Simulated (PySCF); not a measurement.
B(H)3(SH2) (BH₅S), SMILES B.S (of its parts, which are bonded in the computed structure), neutral, multiplicity 1.

Coordinates come from a PBE0-D3(BJ)/def2-TZVP optimisation.

Vertical ionisation energy (IE) and electron affinity (EA) in eV. Rows of orbital energies are one-electron estimates. Where ΔSCF, EOM or ADC give a negative EA the extra electron is unbound and the value depends on the basis.

```tsv
level	IE	EA
−ε(HOMO), −ε(LUMO), PBE0/def2-TZVPD (PySCF)	8.37	0.61
−ε(HOMO), −ε(LUMO), B3LYP/def2-TZVPD (PySCF)	(withheld)	(withheld)
```

Question: What belongs in the gaps? (An estimate is asked for; the answer gives what the named calculation found.)

Answer: 
- −ε(HOMO), −ε(LUMO), B3LYP/def2-TZVPD (PySCF), IE: 8.19
- −ε(HOMO), −ε(LUMO), B3LYP/def2-TZVPD (PySCF), EA: 0.91
